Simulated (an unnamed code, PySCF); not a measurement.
Energy difference R1 + 2 R2 + 3 R3 → 5 P1 + P2, each structure at its B3LYP-D3(BJ)/def2-SVP stationary point, reached from a drawn start (curvature not checked).
P1, H2 (SMILES [H][H]) (charge 0, multiplicity 1):
```xyz
2

H      0.00000     0.00000     0.38043
H      0.00000     0.00000    -0.38043
```
R1, HCl (SMILES Cl) (charge 0, multiplicity 1):
```xyz
2

Cl     0.000     0.000     0.645
H      0.000     0.000    -0.645
```
R2: NH3 (SMILES N), charge 0, multiplicity 1.
R3, SiH4 (SMILES [SiH4]) (charge 0, multiplicity 1):
```xyz
5

Si     0.000     0.000     0.000
H      0.861     0.861     0.861
H     -0.861    -0.861     0.861
H     -0.861     0.861    -0.861
H      0.861    -0.861    -0.861
```
P2: ClH9N2Si3 (SMILES [SiH3]N[SiH](Cl)N[SiH3]), charge 0, multiplicity 1.

P less R. No zero-point or thermal terms. One arrangement of each flexible species, with no search for the lowest.

Frozen-core correlation throughout. CBS(a, b) extrapolates the correlation energy as X⁻³ and adds the Hartree–Fock energy of set b.

Codes used: unnamed code (Gaussian basis) for Hartree–Fock, density functionals and correlated methods; PySCF for the D3/D4 terms. Each number belongs to the level named beside it.

Problem. Give the reaction energy at the level MP2/CBS(cc-pV(T+d)Z, cc-pV(Q+d)Z) + ΔCCSD(T)/cc-pV(T+d)Z.

Solution. -2.40 eV

Problem. Predict the reaction energy from MP2/cc-pV(T+d)Z.

Solution. -2.70 eV

Problem. What is the computed reaction energy (PBE-D3(BJ)/def2-TZVPP)?

Solution. -2.14 eV

The unnamed code is an electronic-structure program.
